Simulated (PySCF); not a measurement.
Input of a run (PBE0-D3(BJ)/def2-SVP geometry optimisation, gas phase (PySCF 2.14.0)), started from GFN2-xTB:
```
{"job": {"xc": "PBE0", "basis": "def2-SVP", "d3": "d3bj", "grid": 1, "kind": "geom"}, "charge": 0, "multiplicity": 1}
O      3.216000     0.010192    -1.085465
C      1.993512    -0.086469    -0.510224
C      1.716232    -1.000000     0.503125
C      0.453777    -1.059640     1.058455
C     -0.539435    -0.206124     0.603586
O     -1.788638    -0.355190     1.243270
C     -2.807914     0.397541     0.898287
F     -2.614099     1.717744     1.079166
F     -3.189591     0.266912    -0.386426
F     -3.859718     0.064749     1.640913
C     -0.280100     0.707845    -0.403237
C      0.986255     0.763159    -0.955695
H      3.822671    -0.629415    -0.692655
H      2.489928    -1.666167     0.858913
H      0.222443    -1.760594     1.843104
H     -1.037416     1.380399    -0.771364
H      1.209095     1.467089    -1.740383
```

Output (energies in Eh, forces in Eh/bohr):
```
step   0  E = -718.47002826  max force = 0.035321
step   1  E = -718.47208846  max force = 0.016368
step   2  E = -718.47248814  max force = 0.005237
step   3  E = -718.47262222  max force = 0.003310
step   4  E = -718.47261801  max force = 0.002445
step   5  E = -718.47267882  max force = 0.000776
step   6  E = -718.47267976  max force = 0.000711
step   7  E = -718.47268892  max force = 0.000399
optimisation converged
```

Q: Summarise the run.

A: The energy falls by 7.0 kJ/mol over 8 energy and gradient evaluations, the largest force component goes from 0.0353 to 4.0e-04 Eh/bohr, and the atoms move by 0.125 Å rms after alignment. Among the bonds, C5–O6 and O6–C7 change most and about equally (-0.026 to +0.027 Å). Bonds longer at the end by more than 0.005 Å: 10 of 17; shorter: 5. Among the angles that change most is F8–C7–F10, from 106.5° to 108.7°. Among the dihedrals that turn most is C11–C5–O6–C7, from 0° to -16°. The energy rose by more than 1e-6 Eh at step 4. The first step brought 77 % of the lowering.

Q: What are the final bond lengths?

A: O1–C2 1.349 Å, C2–C3 1.398 Å, C3–C4 1.391 Å, C4–C5 1.391 Å, C5–O6 1.385 Å, O6–C7 1.341 Å, C7–F8 1.332 Å, C7–F9 1.337 Å, C7–F10 1.319 Å, C5–C11 1.395 Å, C11–C12 1.391 Å, C2–C12 1.397 Å, O1–H13 0.963 Å, C3–H14 1.094 Å, C4–H15 1.091 Å, C11–H16 1.090 Å, C12–H17 1.091 Å. Numbering counts from 1 in the input's order; the species is `Oc1ccc(OC(F)(F)F)cc1` (4-(trifluoromethoxy)phenol).

The run used 193 basis functions and 56 SCF cycles in all. Rough CPU time on one thread of a shared machine: about 3 min.

PBE0-D3(BJ)/def2-SVP frequencies: not computed here. The numbers are those of one conformer.

The PBE0-D3(BJ)/def2-SVP geometry optimisation behind this (17 atoms in its input) took 3.4 min on one thread (processor not recorded).
